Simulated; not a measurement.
`C=N[SiH2]Br` + `BO` → `BO[SiH2]Br` + `C=N` at 700 K and 1 bar (ligand exchange at the Si–N bond).

Program: an electronic-structure code. Geometries: PBE0-D4/def2-TZVP. ΔE: electronic, gas phase. CCSD(T)/CBS adds triple-zeta CCSD(T) − MP2 to the extrapolated MP2 energy (def2 sets, frozen cores). This one scheme is used for every species. For Br outer-core shells are correlated without core-valence functions, which leaves a few kJ/mol of doubt a bond. Scalar relativity is left out up to krypton. Each species was taken in one conformer, which may not be the lowest.

```json
{"species": "`C=N[SiH2]Br`", "CCSD(T)/CBS energy (Eh)": "-2957.59030", "H − E (kJ/mol)": "190.2", "S (J/(mol·K))": "418.9"}
{"species": "`BO`", "CCSD(T)/CBS energy (Eh)": "-101.80414", "H − E (kJ/mol)": "126.4", "S (J/(mol·K))": "277.4"}
{"species": "`BO[SiH2]Br`", "CCSD(T)/CBS energy (Eh)": "-2964.89003", "H − E (kJ/mol)": "181.2", "S (J/(mol·K))": "433.6"}
{"species": "`C=N`", "CCSD(T)/CBS energy (Eh)": "-94.52360", "H − E (kJ/mol)": "135.6", "S (J/(mol·K))": "268.6"}
```

H − E and S are ideal-gas, rigid-rotor, harmonic terms from PBE0-D4/def2-TZVP, for one conformer and one mirror image of each species. 1 Eh = 2625.50 kJ/mol, R = 8.31446 J/(mol·K).

Problem. By hand: ΔE, ΔH, ΔS and ΔG.

Solution. ΔE = (-2964.89003) + (-94.52360) − (-2957.59030) − (-101.80414) = -0.01919 Eh = -50.4 kJ/mol. Δ(H − E) = 181.2 + 135.6 − 190.2 − 126.4 = 0.2, so ΔH = -50.2 kJ/mol. ΔS = 433.6 + 268.6 − 418.9 − 277.4 = 5.9 J/(mol·K). ΔG = -50.2 − 700 × (5.9)/1000 = -54.3 kJ/mol.

Problem. By hand: the equilibrium constant, and the temperature at which ΔG would vanish if ΔH and ΔS stayed fixed.

Solution. log₁₀ K = −ΔG/(RT ln 10) = 4.1. ΔH and −TΔS have one sign here, so there is no such temperature.

The number of gas molecules stays the same, so ΔS is small and ΔH decides. A doubt of 5 kJ/mol in ΔE shifts log₁₀ K by 0.4 here. Other conformers and mirror images would add mixing entropy, several J/(mol·K) or more a flexible species. Modes under 60 cm⁻¹, often nearly free rotors, make the harmonic entropy too high. These are equilibria of isolated gas molecules and say nothing of rates. Largest T1 diagnostic: 0.014 (customary marks: 0.02 for closed shells, 0.045 for open ones).

ΔS is within the doubt of such terms, so its sign, and with it that verdict, could turn.

Wall-clock times of runs on species here (5 to 8 atoms): PBE0-D4/def2-TZVP relaxation (4 runs), 3.9 to 35 s each; PBE0-D4/def2-TZVP vibrational analysis (4 runs), 11 to 89 s each. They ran on 2 to 4 threads of Arm Neoverse V2 (where recorded). Some hosts were shared, and the program was a development build.
